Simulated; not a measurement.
Values are calculated unless marked as measured or tabulated.
All-electron atom: Pt2+ in [Kr] 4d10 4f14 5p6 5d8 6p2 (not the ground configuration). Code: a radial shooting solver on a logarithmic mesh with Libxc functionals. Model: scalar-relativistic Kohn-Sham, PBE, spin-polarised, spherical densities, finite nucleus; open shells are filled with parallel spins first (spin-orbit coupling, left out, can overturn this in heavy ions); Fermi nuclear charge, rms radius 5.427 fm.

X-ray form factor f0, the Fourier transform of the density (f0(0) = 76):

sin(theta)/lambda (1/angstrom)  f0 (electrons)
0.05                                    75.046
0.1                                     72.515
0.15                                    69.109
0.2                                     65.417
0.25                                    61.746
0.3                                     58.218
0.4                                     51.778
0.5                                     46.269
0.6                                     41.603
0.8                                     34.008
1                                       27.952
1.25                                    22.283
1.5                                     18.547
2                                       14.528

Timing: the calculation behind this took 0.39 s of wall time on one thread of Arm Neoverse N1. The host was shared, so the time is rough.
